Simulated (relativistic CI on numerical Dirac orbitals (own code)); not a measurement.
## Sensitivity of the levels of Fm³⁸⁺ to α and to the nuclear radius

Computed by Dirac-Coulomb-Breit CI, separate exchange-only KLI orbitals for each configuration, derivatives by finite differences, unscaled Slater integrals, QED left out (own radial code, finite nucleus).

Configuration list (outside the closed core [Kr] 4d10): 4f¹⁴5s², 4f¹⁴5s5p, 4f¹⁴5p², 4f¹⁴5s5d, 4f¹⁴5s5f, 4f¹⁴5d², 4f¹²5s²5p², 4f¹⁴5p5d. Levels of other configurations are missing.

With x = (α/α₀)² − 1 an excitation energy changes as ω = ω₀ + qx; K = 2q/ω₀ is the relative enhancement. Terms are leading LS components, so labels can repeat. The field-shift factor is F = δν/δ⟨r²⟩ for the transition from the lowest level.

Lowest level 4f¹⁴5s² ¹S0.

| Level | ω₀ (cm⁻¹) | q (cm⁻¹) | K | F (GHz/fm²) |
| --- | --- | --- | --- | --- |
| 4f¹⁴5s5p ³P°0 | 622644 | 175800 | 0.565 | -7530 |
| 4f¹⁴5s5p ³P°1 | 672471 | 192700 | 0.573 | -7570 |
| 4f¹⁴5p² ³P0 | 1410134 | 386000 | 0.547 | -15200 |
| 4f¹⁴5s5p ³P°2 | 1659173 | 1.745e+06 | 2.1 | -8890 |
| 4f¹⁴5s5p ¹P°1 | 1758599 | 1.726e+06 | 1.96 | -8800 |
| 4f¹⁴5p² ³P1 | 2399272 | 1.931e+06 | 1.61 | -16500 |
| 4f¹⁴5p² ¹D2 | 2409512 | 1.927e+06 | 1.6 | -16200 |
| 4f¹⁴5s5d ³D1 | 2762878 | 1.802e+06 | 1.3 | -8810 |
| 4f¹⁴5s5d ³D2 | 2787828 | 1.811e+06 | 1.3 | -8910 |
| 4f¹⁴5s5d ³D3 | 2950662 | 2.003e+06 | 1.36 | -8790 |
| 4f¹⁴5s5d ¹D2 | 2997628 | 2.013e+06 | 1.34 | -9060 |
| 4f¹⁴5p5d ³F°2 | 3422084 | 2e+06 | 1.17 | -16400 |
| 4f¹⁴5p² ³P2 | 3451386 | 3.448e+06 | 2 | -17600 |
| 4f¹⁴5p² ¹S0 | 3498377 | 3.476e+06 | 1.99 | -17700 |
| 4f¹⁴5p5d ³D°1 | 3523785 | 1.988e+06 | 1.13 | -16400 |
| 4f¹⁴5p5d ³P°2 | 3664669 | 2.194e+06 | 1.2 | -16400 |
| 4f¹⁴5p5d ³F°3 | 3666394 | 2.197e+06 | 1.2 | -16400 |
| 4f¹⁴5s5f ³F°3 | 4251818 | 2.093e+06 | 0.984 | -9220 |
| 4f¹⁴5s5f ³F°2 | 4257642 | 2.014e+06 | 0.946 | -8780 |
| 4f¹⁴5s5f ³F°4 | 4300273 | 2.08e+06 | 0.967 | -8850 |
| 4f¹⁴5s5f ¹F°3 | 4321172 | 2.122e+06 | 0.982 | -9170 |
| 4f¹⁴5p5d ³D°2 | 4495390 | 3.537e+06 | 1.57 | -17700 |
| 4f¹⁴5p5d ³P°0 | 4512299 | 3.544e+06 | 1.57 | -17700 |

At this charge energies of transitions that change n are usually good to better than 1 %, and those within a shell (Δn = 0) to a few per cent.
